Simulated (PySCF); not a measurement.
Compound: C3H7F3Si2.
Numbering: `[F:1][C:2]([F:3])([F:4])[SiH:5]1[CH2:6][SiH2:7][CH2:8]1` (hydrogens: H9 on Si5; H10, H11 on C6; H12, H13 on Si7; H14, H15 on C8)

The same species was optimised twice, with GFN2-xTB and with PBE0-D3(BJ)/def2-SVP (PySCF), and the same property calculations (PySCF, gas phase) were run on both structures.

```csv
coordinate,GFN2-xTB,PBE0-D3(BJ)/def2-SVP,change
C6–Si7 (Å),1.933,1.912,-0.021
Si7–C8 (Å),1.933,1.912,-0.021
Si5–C6 (Å),1.908,1.890,-0.018
Si5–C8 (Å),1.908,1.890,-0.018
C2–Si5 (Å),1.946,1.931,-0.015
C2–F3 (Å),1.350,1.342,-0.008
F1–C2 (Å),1.350,1.342,-0.008
C2–F4 (Å),1.350,1.348,-0.002
Si5–C8–Si7 (°),91.4,87.3,-4.1
Si5–C6–Si7 (°),91.4,87.3,-4.1
C6–Si7–C8 (°),87.5,90.9,+3.4
C6–Si5–C8 (°),88.9,92.3,+3.4
F4–C2–Si5 (°),112.5,110.3,-2.2
F1–C2–F3 (°),105.8,107.2,+1.4
F1–C2–F4 (°),105.9,106.9,+1.0
F3–C2–F4 (°),106.0,106.9,+0.9
F1–C2–Si5–C6 (°),-74,-72,+2
```

Rotational constants: A = 2606, B = 894.9, C = 876.6 MHz (GFN2-xTB) against A = 2571, B = 947.5, C = 923.9 MHz (PBE0-D3(BJ)/def2-SVP). Atoms that the bonding makes alike are paired by their places after alignment.

On the GFN2-xTB structure: lowest singlet, TDDFT (eV) 6.37 [B3LYP/def2-SVPD]; lowest triplet, Tamm–Dancoff (eV) 6.16 [B3LYP/def2-SVPD]; isotropic polarisability (au) 88.8 [B3LYP/def2-SVPD]; HOMO (eV) -8.16 [B3LYP/def2-SVPD]; LUMO (eV) -0.67 [B3LYP/def2-SVPD]; dipole (D) 3.01 [B3LYP/def2-SVPD]; HOMO (eV) -8.36 [PBE0/pcSseg-1]; LUMO (eV) -0.33 [PBE0/pcSseg-1]; dipole (D) 2.88 [PBE0/pcSseg-1]; GIAO shielding of F1/F3/F4 (mean) (ppm) 249.9 [PBE0/pcSseg-1]; GIAO shielding of C2 (ppm) 46.4 [PBE0/pcSseg-1]; GIAO shielding of Si5 (ppm) 359.0 [PBE0/pcSseg-1]; GIAO shielding of C6/C8 (mean) (ppm) 188.0 [PBE0/pcSseg-1]; GIAO shielding of Si7 (ppm) 383.2 [PBE0/pcSseg-1].

What do these properties become on the PBE0-D3(BJ)/def2-SVP structure?

```json
{"property": "lowest singlet, TDDFT (eV)", "level": "B3LYP/def2-SVPD", "on GFN2-xTB": "6.37", "on PBE0-D3(BJ)/def2-SVP": "6.39", "change": "+0.02"}
{"property": "lowest triplet, Tamm–Dancoff (eV)", "level": "B3LYP/def2-SVPD", "on GFN2-xTB": "6.16", "on PBE0-D3(BJ)/def2-SVP": "6.19", "change": "+0.03"}
{"property": "isotropic polarisability (au)", "level": "B3LYP/def2-SVPD", "on GFN2-xTB": "88.8", "on PBE0-D3(BJ)/def2-SVP": "88.8", "change": "0.0"}
{"property": "HOMO (eV)", "level": "B3LYP/def2-SVPD", "on GFN2-xTB": "-8.16", "on PBE0-D3(BJ)/def2-SVP": "-7.96", "change": "+0.20"}
{"property": "LUMO (eV)", "level": "B3LYP/def2-SVPD", "on GFN2-xTB": "-0.67", "on PBE0-D3(BJ)/def2-SVP": "-0.46", "change": "+0.21"}
{"property": "dipole (D)", "level": "B3LYP/def2-SVPD", "on GFN2-xTB": "3.01", "on PBE0-D3(BJ)/def2-SVP": "2.62", "change": "-0.39"}
{"property": "energy, GFN2-xTB geometry as zero (kcal/mol)", "level": "B3LYP/def2-SVPD", "on GFN2-xTB": "0.0", "on PBE0-D3(BJ)/def2-SVP": "-2.0", "change": "-2.0"}
{"property": "HOMO (eV)", "level": "PBE0/pcSseg-1", "on GFN2-xTB": "-8.36", "on PBE0-D3(BJ)/def2-SVP": "-8.17", "change": "+0.19"}
{"property": "LUMO (eV)", "level": "PBE0/pcSseg-1", "on GFN2-xTB": "-0.33", "on PBE0-D3(BJ)/def2-SVP": "-0.09", "change": "+0.24"}
{"property": "dipole (D)", "level": "PBE0/pcSseg-1", "on GFN2-xTB": "2.88", "on PBE0-D3(BJ)/def2-SVP": "2.49", "change": "-0.39"}
{"property": "energy, GFN2-xTB geometry as zero (kcal/mol)", "level": "PBE0/pcSseg-1", "on GFN2-xTB": "0.0", "on PBE0-D3(BJ)/def2-SVP": "-3.0", "change": "-3.0"}
{"property": "GIAO shielding of F1/F3/F4 (mean) (ppm)", "level": "PBE0/pcSseg-1", "on GFN2-xTB": "249.9", "on PBE0-D3(BJ)/def2-SVP": "254.6", "change": "+4.7"}
{"property": "GIAO shielding of C2 (ppm)", "level": "PBE0/pcSseg-1", "on GFN2-xTB": "46.4", "on PBE0-D3(BJ)/def2-SVP": "48.7", "change": "+2.3"}
{"property": "GIAO shielding of Si5 (ppm)", "level": "PBE0/pcSseg-1", "on GFN2-xTB": "359.0", "on PBE0-D3(BJ)/def2-SVP": "360.3", "change": "+1.3"}
{"property": "GIAO shielding of C6/C8 (mean) (ppm)", "level": "PBE0/pcSseg-1", "on GFN2-xTB": "188.0", "on PBE0-D3(BJ)/def2-SVP": "191.1", "change": "+3.1"}
{"property": "GIAO shielding of Si7 (ppm)", "level": "PBE0/pcSseg-1", "on GFN2-xTB": "383.2", "on PBE0-D3(BJ)/def2-SVP": "380.1", "change": "-3.1"}
```

The heavy atoms differ by 0.066 Å rms after alignment (one structure mirrored). Among bonds between heavy atoms C6–Si7 and Si7–C8 change most and about equally (-0.021 Å). Changes are differences of the printed values. Neither structure is proved a minimum here.

Conformer computed: `[F:1][C:2]([F:3])([F:4])[SiH:5]1[CH2:6][SiH2:7][CH2:8]1`: F1–C2–Si5–C6 -72°.

Wall time of the runs with 15 atoms in the input: PBE0/pcSseg-1 NMR shielding (2 runs), 17 to 23 s each; PBE0-D3(BJ)/def2-SVP geometry optimisation, 1.9 min; TDDFT B3LYP/def2-SVPD (2 runs), 86 s to 5.1 min each. They ran on one thread of various AMD EPYC and Arm Neoverse processors. The times give a sense of scale, and aren't a controlled comparison. The hosts were shared, so the times are rough.
